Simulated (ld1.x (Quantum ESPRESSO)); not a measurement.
Logarithmic derivatives: holmium (Ho), TM

* Element: Ho (Z = 67)
* Generator: ld1.x (Quantum ESPRESSO) 7.5
* Type: norm-conserving Troullier–Martins (Kleinman–Bylander form)
* Functional: PBE
* Relativity: scalar-relativistic
* Frozen core: [Kr] 4d10
* Valence charge: 21
* Reference configuration: 4f11 5s2 5p6 5d0 6s1.5 6p0 (charge +0.5)
* Partial waves: 5s (bound): rc 1.35 bohr; 5p (bound): rc 2.25 bohr; 5d (bound, empty): rc 2.65 bohr; 4f (bound): rc 1.35 bohr
* Local potential: all-electron potential smoothed inside 2.20 bohr (lloc = -2)
* Core correction: Bessel-smoothed model core, default radius (core density twice the valence density)

Occupied shells without a wave of their own: 6s. They enter only through the test configuration that unscreens the potential, and ld1.x also counts them in the model core charge.

The phase is arctan(r·u′/u) with u = r·R(r), unwrapped; energies in Ry, scanned from -6 to 5 Ry. A pole is an energy at which the radial function vanishes at the test radius. The pseudo phase is shifted by a multiple of π to meet the all-electron one at the reference energy, and phase errors are pseudo minus all-electron; the curves can meet again beyond the range given. Levels narrower than the energy grid can be missing from the lists of poles.

Question: For each channel, where are the poles, and over which energies does the pseudopotential scatter like the atom?

Answer:

```csv
channel,radius (bohr),reference energy (Ry),"poles, all-electron","poles, pseudo",unbroken range about the reference energy with phases within 0.05 rad,phase error 1 Ry above the reference energy (rad)
s,2.90,-3.93,"-3.89, 2.23","-3.89, 1.50",below -0.7,-0.000
p,2.90,-2.13,"-1.99, 3.62","-1.99, 3.54",the whole range,+0.000
d,2.90,-0.28,0.54,0.54,below 2.5,+0.001
f,2.90,-0.46,"-0.43, 3.43","-0.43, 4.09",below 0.8,+0.027
```

ld1.x takes every shell without a wave as core, so the model core holds the 6s electrons as well and exchange and correlation see them twice. This cancels in the reference configuration, but the file is broken for other ones, and its errors say nothing about a proper core correction.

Phases in the f channel:

| E (Ry) | all-electron | pseudo |
| --- | --- | --- |
| -6.00 | 1.436 | 1.436 |
| -5.74 | 1.433 | 1.433 |
| -5.48 | 1.430 | 1.430 |
| -5.22 | 1.427 | 1.427 |
| -4.96 | 1.423 | 1.424 |
| -4.70 | 1.420 | 1.420 |
| -4.44 | 1.416 | 1.416 |
| -4.18 | 1.412 | 1.412 |
| -3.92 | 1.407 | 1.407 |
| -3.66 | 1.402 | 1.403 |
| -3.40 | 1.397 | 1.397 |
| -3.14 | 1.391 | 1.391 |
| -2.88 | 1.384 | 1.385 |
| -2.62 | 1.377 | 1.377 |
| -2.36 | 1.369 | 1.369 |
| -2.10 | 1.359 | 1.359 |
| -1.84 | 1.347 | 1.348 |
| -1.58 | 1.334 | 1.335 |
| -1.32 | 1.317 | 1.319 |
| -1.06 | 1.294 | 1.296 |
| -0.80 | 1.257 | 1.260 |
| -0.54 | 1.066 | 1.071 |
| -0.28 | -1.823 | -1.818 |
| -0.02 | -1.901 | -1.893 |
| 0.24 | -1.965 | -1.951 |
| 0.50 | -2.047 | -2.022 |
| 0.76 | -2.173 | -2.125 |
| 1.02 | -2.396 | -2.292 |
| 1.28 | -2.833 | -2.593 |
| 1.54 | -3.515 | -3.124 |
| 1.80 | -4.042 | -3.729 |
| 2.06 | -4.314 | -4.117 |
| 2.32 | -4.462 | -4.327 |
| 2.58 | -4.553 | -4.450 |
| 2.84 | -4.617 | -4.530 |
| 3.10 | -4.664 | -4.587 |
| 3.36 | -4.703 | -4.629 |
| 3.62 | -4.737 | -4.663 |
| 3.88 | -4.769 | -4.692 |
| 4.14 | -4.802 | -4.717 |
| 4.40 | -4.837 | -4.740 |
| 4.66 | -4.877 | -4.761 |
| 4.92 | -4.929 | -4.783 |

The calculation behind this needed 7.3 s (wall time) on one thread (processor not recorded).
